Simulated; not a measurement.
Reactions of CH6O3Si (`CO[SiH](O)O`).

Calculated with an electronic-structure code (gas phase, PBE0-D4/def2-TZVP geometries, no zero-point term in ΔE). CBS: MP2 limit from def2 TZ/QZ plus the TZ coupled-cluster correction, frozen cores. This one scheme is used for every species, atoms too. No spin–orbit coupling; open shells (•) take unrestricted orbitals. Spin–orbit coupling would lower the free atoms: a little for C, O, Si. Bonds to Br, Ge are less sure, by a few kJ/mol each and by 10 to 20 or more in all where they break to atoms, as the def2 sets lack core-valence functions. Scalar relativity is left out up to krypton. One conformer a species, not always the lowest.

**Question.** Order these by ΔE at CCSD(T)/CBS, lowest first. (Best estimate.)
A. `CO[SiH](O)O` + `B[SiH2]O[SiH2]F` → `B[SiH](O)OC` + `O[SiH2]O[SiH2]F`
B. `CO[SiH](O)O` + `[NH2][Ge][Br]` → `CO[SiH](O)Br` + `[NH2][Ge][OH]`
C. `CO[SiH](O)O` + `CC[SiH](Cl)OC` → `CO[Si@H](O)C[Si@@H](Cl)OC` + CH₃OH
D. `CO[SiH](O)O` + `O[SiH2]F` → `O[SiH](O)O[SiH2]F` + CH₃OH
E. `CO[SiH](O)O` → `OCO[SiH2]O`
F. `CO[SiH](O)O` → `O[SiH2]C(O)O`
G. `CO[SiH](O)O` + H–F → `CO[SiH](O)F` + H₂O
H. `CO[SiH](O)O` → C• + 6 H• + 3 O• + Si•

**Answer.** G (-0.46 eV), D (-0.17 eV), A (+0.15 eV), B (+0.72 eV), C (+1.57 eV), E (+1.73 eV), F (+3.10 eV), H (+45.06 eV).

Largest T1 diagnostic: 0.014, for `[NH2][Ge][OH]`.

Wall-clock times of runs on species here (2 to 20 atoms): PBE0-D4/def2-TZVP relaxation (17 runs), 0.76 to 80 s each on 2 to 4 threads, plus one NVIDIA H100 GPU for 3 of the runs; PBE0-D4/def2-TZVP vibrational analysis (10 runs), 0.8 s to 2.6 min each on 2 to 4 threads. They ran on various AMD EPYC, Arm Neoverse and Intel Xeon processors (where recorded). Some hosts and some GPUs were shared, and the program was a development build.
